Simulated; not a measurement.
Charge is removed step by step from the 6p down level of neutral meitnerium, starting from [Hg] 5f14 6p(up 3, down 3) 6d7 7s2. Calculated with a radial shooting solver on a logarithmic mesh with Libxc functionals: scalar-relativistic Kohn-Sham, LDA (Slater exchange, Perdew-Wang correlation), spin-polarised, spherical densities, finite nucleus; open shells are filled with parallel spins first (spin-orbit coupling, left out, can overturn this in heavy ions); Fermi nuclear charge, rms radius 6.02 fm (estimated from 0.836 A^(1/3) + 0.57 fm).

removed (e)  E - E(0) (eV)  eigenvalue (eV)  E minus straight line (eV)
0                    0.000          -50.225                       0.000
0.125                6.349          -51.562                      -0.617
0.25                12.867          -52.931                      -1.065
0.375               19.558          -54.331                      -1.341
0.5                 26.426          -55.760                      -1.439
0.625               33.474          -57.216                      -1.358
0.75                40.706          -58.697                      -1.093
0.875               48.124          -60.202                      -0.641
1                   55.731          -61.730                       0.000

Removing the whole electron costs 55.731 eV by Delta-SCF, against 50.225 eV from minus the eigenvalue at the starting occupation. Slater's transition state (half an electron removed) gives 55.760 eV. Integrating minus the eigenvalue over the occupation (Janak's theorem) gives 55.832 eV. In this scalar-relativistic scheme the density is built from large components alone, so the theorem holds only approximately. The mean slope of the eigenvalue, de/dn, is 11.5 eV per electron.

Cost: 9 timed runs behind this needed 0.3 to 0.34 s of wall time each (median 0.31 s), on one thread (processor not recorded).
